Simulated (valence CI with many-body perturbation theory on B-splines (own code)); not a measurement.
## E1 transitions of Lr LXXIII

Method: configuration interaction combined with many-body perturbation theory (CI+MBPT): three valence electrons over a frozen Dirac-Fock core [Ar] 3d10, a basis of 11 s, 11 p, 9 d, 7 f, 5 g, 2 h, 1 i functions for each j, with the one-electron correlation potential Σ1, the two-electron term Σ2, the three-electron term Σ3, Breit, model QED; selected CI, second order for the rest (own B-spline code, finite nucleus).

No measured spectrum was set against this ion. As an estimate, large intervals hold to a few tenths of a per cent, small ones and those within an open d or f shell to about a per cent.

Lines 151 to 200 of 280 in falling wavelength, among levels below 144.00 Ry, chosen from the strongest by gf and those to the six lowest levels. Wavelengths and rates use the calculated energies. Electric multipoles are in the length gauge, E1 and E2 with the static RPA response of the core. Weak lines are less certain than strong ones. Lines between different terms over intervals too small for the method are left out, as are lines whose strength nearly cancels. Where a level lies close to another of its J and parity, the split of strength between their lines is uncertain. The highest levels of a list are the least certain.

Levels are named by their leading jj configuration (3d3/2^4 stands for four electrons in 3d with j = 3/2), which in mixed levels can hold well under half, so a name can repeat and another be missing. Letters in brackets count levels of one name in rising energy.

```
λ vac (nm)                          Upper                       Lower   A (s⁻¹)  S (a.u.)
     1.594     (4s 4p3/2 4d3/2) J=3/2 [b]          (4s^2 4d3/2) J=3/2  9.01e+12  7.21e-02
     1.593          (4p1/2 4p3/2^2) J=1/2      (4s 4p1/2 4p3/2) J=1/2  3.33e+12  1.33e-02
     1.589  (4p1/2 4p3/2 4d5/2) J=7/2 [b]  (4s 4p1/2 4d5/2) J=5/2 [b]  2.54e+12  4.03e-02
     1.589  (4p1/2 4p3/2 4d3/2) J=3/2 [b]      (4s 4p1/2 4d3/2) J=1/2  3.21e+12  2.54e-02
     1.588      (4p1/2 4p3/2 4d3/2) J=7/2      (4s 4p1/2 4d3/2) J=5/2  9.57e+12  1.51e-01
     1.587          (4p1/2 4p3/2^2) J=1/2  (4s 4p1/2 4p3/2) J=3/2 [b]  1.07e+13  4.23e-02
     1.585          (4p1/2^2 4p3/2) J=3/2          (4s 4p1/2^2) J=1/2  5.28e+12  4.14e-02
     1.584  (4p1/2 4p3/2 4d3/2) J=1/2 [b]      (4s 4p1/2 4d3/2) J=1/2  5.50e+12  2.16e-02
     1.582     (4s 4p1/2 4p3/2) J=3/2 [b]          (4s^2 4p1/2) J=1/2  7.83e+12  6.13e-02
     1.582  (4p1/2 4p3/2 4d3/2) J=5/2 [a]  (4s 4p1/2 4d3/2) J=3/2 [a]  3.82e+12  4.47e-02
     1.581  (4p1/2 4p3/2 4d5/2) J=3/2 [a]  (4s 4p1/2 4d5/2) J=5/2 [a]  2.55e+12  1.99e-02
     1.581      (4p1/2 4p3/2 4d5/2) J=1/2      (4s 4p1/2 4d5/2) J=3/2  5.70e+12  2.22e-02
     1.581          (4p1/2 4p3/2^2) J=3/2      (4s 4p1/2 4p3/2) J=5/2  1.23e+12  9.58e-03
     1.580     (4s 4p3/2 4d3/2) J=5/2 [b]          (4s^2 4d3/2) J=3/2  1.91e+13  2.23e-01
     1.578             (4s 4p3/2^2) J=1/2          (4s^2 4p3/2) J=3/2  9.86e+12  3.83e-02
     1.577          (4p1/2 4p3/2^2) J=5/2      (4s 4p1/2 4p3/2) J=5/2  5.62e+12  6.53e-02
     1.577  (4p1/2 4p3/2 4d5/2) J=5/2 [a]  (4s 4p1/2 4d5/2) J=5/2 [a]  6.96e+11  8.08e-03
     1.577  (4p1/2 4p3/2 4d5/2) J=3/2 [b]  (4s 4p1/2 4d5/2) J=5/2 [b]  6.60e+12  5.11e-02
     1.577         (4s 4p1/2 4p3/2) J=1/2          (4s^2 4p1/2) J=1/2  1.37e+13  5.32e-02
     1.576     (4s 4p3/2 4d3/2) J=1/2 [b]          (4s^2 4d3/2) J=3/2  1.51e+13  5.84e-02
     1.574  (4p1/2 4p3/2 4d3/2) J=3/2 [a]  (4s 4p1/2 4d3/2) J=3/2 [a]  6.51e+12  5.02e-02
     1.573  (4p1/2 4p3/2 4d3/2) J=1/2 [a]  (4s 4p1/2 4d3/2) J=3/2 [a]  9.78e+12  3.76e-02
     1.573     (4s 4p3/2 4d5/2) J=3/2 [b]          (4s^2 4d5/2) J=5/2  1.21e+13  9.30e-02
     1.571  (4p1/2 4p3/2 4d5/2) J=7/2 [b]      (4s 4p1/2 4d5/2) J=7/2  3.35e+12  5.12e-02
     1.569             (4s 4p3/2^2) J=3/2          (4s^2 4p3/2) J=3/2  2.01e+13  1.54e-01
     1.563     (4s 4p3/2 4d5/2) J=5/2 [b]          (4s^2 4d5/2) J=5/2  1.13e+13  1.28e-01
     1.552          (4p1/2 4p3/2^2) J=3/2  (4s 4p1/2 4p3/2) J=3/2 [a]  8.82e+12  6.51e-02
     1.549  (4p1/2 4p3/2 4d5/2) J=5/2 [b]  (4s 4p1/2 4d5/2) J=5/2 [a]  4.59e+12  5.06e-02
     1.549          (4p1/2 4p3/2^2) J=5/2  (4s 4p1/2 4p3/2) J=3/2 [a]  3.19e+10  3.51e-04
     1.545  (4p1/2 4p3/2 4d3/2) J=5/2 [b]      (4s 4p1/2 4d3/2) J=5/2  6.64e+11  7.25e-03
     1.537  (4p1/2 4p3/2 4d5/2) J=3/2 [b]  (4s 4p1/2 4d5/2) J=5/2 [a]  9.50e+11  6.81e-03
     1.524          (4p1/2 4p3/2^2) J=1/2  (4s 4p1/2 4p3/2) J=3/2 [a]  6.11e+11  2.13e-03
     1.519  (4p1/2 4p3/2 4d3/2) J=5/2 [b]  (4s 4p1/2 4d3/2) J=3/2 [a]  1.06e+12  1.10e-02
     1.519     (4s 4p1/2 4f5/2) J=5/2 [a]          (4s^2 4p3/2) J=3/2  3.33e+09  3.45e-05
     1.501     (4s 4p1/2 4d3/2) J=3/2 [a]          (4s 4p1/2^2) J=1/2  5.00e+11  3.34e-03
     1.493          (4p1/2^2 4f5/2) J=5/2  (4s 4p1/2 4p3/2) J=3/2 [b]  4.42e+10  4.35e-04
     1.492     (4s 4p3/2 4d3/2) J=3/2 [a]  (4s 4p1/2 4p3/2) J=3/2 [b]  4.51e+10  2.95e-04
     1.491  (4p1/2 4p3/2 4d3/2) J=3/2 [a]       (4p1/2^2 4p3/2) J=3/2  1.01e+12  6.63e-03
     1.491     (4s 4p3/2 4d3/2) J=1/2 [a]  (4s 4p1/2 4p3/2) J=3/2 [b]  5.80e+11  1.90e-03
     1.489     (4s 4p3/2 4d3/2) J=5/2 [a]  (4s 4p1/2 4p3/2) J=3/2 [b]  4.44e+11  4.33e-03
     1.484             (4s 4d3/2^2) J=3/2  (4s 4p1/2 4d3/2) J=3/2 [b]  7.29e+11  4.70e-03
     1.483     (4s 4p1/2 4f5/2) J=5/2 [b]          (4s^2 4p3/2) J=3/2  1.87e+10  1.81e-04
     1.482         (4s 4p1/2 4f5/2) J=3/2          (4s^2 4p3/2) J=3/2  2.26e+11  1.45e-03
     1.476             (4s 4d3/2^2) J=3/2      (4s 4p1/2 4d3/2) J=1/2  1.20e+13  7.62e-02
     1.465             (4s 4d3/2^2) J=5/2  (4s 4p1/2 4d3/2) J=3/2 [b]  1.68e+13  1.57e-01
     1.461          (4p1/2^2 4f5/2) J=5/2      (4s 4p1/2 4p3/2) J=5/2  2.61e+12  2.41e-02
     1.460     (4s 4p3/2 4d3/2) J=3/2 [a]      (4s 4p1/2 4p3/2) J=5/2  2.16e+12  1.33e-02
     1.457     (4s 4p3/2 4d3/2) J=5/2 [a]      (4s 4p1/2 4p3/2) J=5/2  7.03e+12  6.44e-02
     1.450     (4s 4p3/2 4d3/2) J=3/2 [b]      (4s 4p1/2 4p3/2) J=1/2  7.85e+12  4.73e-02
     1.448         (4s 4p3/2 4d3/2) J=7/2      (4s 4p1/2 4p3/2) J=5/2  1.22e+13  1.46e-01
```

Time and hardware: the run behind this needed 1.9 min (wall time) on one thread of Arm Neoverse V1. The host was shared with other jobs, which can slow a run.
